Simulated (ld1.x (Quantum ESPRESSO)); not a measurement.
# Mn (Z = 25): PAW pseudisation with PBE, scalar-relativistic reference atom.

ld1.x (Quantum ESPRESSO) 7.5 input, shortened:

```
&input
   title='Mn', zed=25., rel=1, dft='PBE', iswitch=3,
   config='[Ar] 3d5 4s1 4p0'
 /
 &inputp
   pseudotype=3, lpaw=.true., tm=.true., lloc=-1, rcloc=1.50,
   nlcc=.true., new_core_ps=.true., rcore=0.60,
   which_augfun='BESSEL', rmatch_augfun=1.15
 /
6
4S  1  0   1.00   0.00  1.75  2.00  0.0
4S  1  0   0.00   0.85  1.75  2.00  0.0
4P  2  1   0.00   0.00  2.35  2.60  0.0
4P  2  1   0.00  -0.10  2.35  2.60  0.0
3D  3  2   5.00   0.00  1.05  1.25  0.0
3D  3  2   0.00  -0.40  1.05  1.25  0.0
 &test
   configts(1)='3d5 4s1 4p0'
 /
```

All-electron outer shells of the reference configuration (PBE, scalar-relativistic, ld1.x):

```
shell  level (eV)  outermost node (bohr)  outermost maximum (bohr)
   3p      -62.83                   0.31                      0.75
   3d      -14.91                      –                      0.76
   4s      -11.88                   1.05                      2.38
   4p       -7.19                   1.15                      2.95
```

Problem. Does this generation succeed?

Solution. No. ld1.x (Quantum ESPRESSO) 7.5 stopped with "run_pseudo: Errors in PS-KS equation": the pseudo-atom solver did not find the valence states with the expected number of nodes, which is the usual sign of a ghost state. Before that it printed "Warning: n=1, l=0 expected 0 nodes, found 1".

Run time: the calculation behind this lasted 2.1 s of wall time on one thread (processor not recorded).
